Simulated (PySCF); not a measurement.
## Finite-field polarisability of S⁻ (sulfur, charge -1)

[Ne] 3s2 3p5, 2P determinant. Computed with PySCF 2.14 in dyall-acv3z (19s12p6d4f, 113 functions), with the non-relativistic Hamiltonian (point nucleus). Frozen: [Ne]. Energy changes in a uniform field (μhartree):

```json
{"axis": "x", "F (au)": "0.0025", "HF": "-99.050", "MP2": "-106.950", "CCSD": "-106.798", "CCSD(T)": "-108.925"}
{"axis": "x", "F (au)": "0.005", "HF": "-396.351", "MP2": "-428.018", "CCSD": "-427.435", "CCSD(T)": "-435.966"}
{"axis": "y", "F (au)": "0.0021", "HF": "-99.303", "MP2": "-110.291", "CCSD": "-108.802", "CCSD(T)": "-112.513"}
{"axis": "y", "F (au)": "0.0042", "HF": "-397.589", "MP2": "-441.619", "CCSD": "-435.688", "CCSD(T)": "-450.572"}
```

By symmetry the remaining axis equals y.

Question: Derive α along x at CCSD(T) from the two fields.

Answer: With ΔE = −αF²/2 − γF⁴/24, α = −(16 ΔE(F) − ΔE(2F))/(6F²) = 34.85 bohr³.

Question: And the mean polarisability at each level?

Answer: The components xx, yy, zz at CCSD(T) are 34.85, 51.01, 51.01, the third axis being equal by symmetry to one of the two computed. Means: HF 40.58, MP2 44.74, CCSD 44.27, CCSD(T) 45.62 bohr³.

The polarisability of an anion needs two sets of diffuse s and p functions; this basis lacks them, so these values show the method and not the converged property.
